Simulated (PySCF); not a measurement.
The PySCF input:
```python
from pyscf import gto, scf

mol = gto.M(
    atom='''
Sb   -0.091853    0.056645    0.055832
F    -1.714909   -1.439001   -0.075634
F     0.778870    2.010737    0.642131
F     1.456537   -0.892723   -0.882878
''',
    basis='def2-sv(p)',
    ecp={'Sb': 'def2-sv(p)'},
    charge=0,
    spin=2,
    verbose=4,
)

mf = scf.UHF(mol)
mf.kernel()
```

### Question
What does this run give for the dipole moment, total energy, number of basis functions?

### Answer

| Item | Result |
|---|---|
| dipole moment | 2.52 D |
| total energy | -537.2346 Eh |
| number of basis functions | 68 |

These values belong to a triplet (`spin=2`), an excited state of SbF3, whose ground state is a closed-shell singlet. The SCF solution isn't shown to be the lowest triplet either.
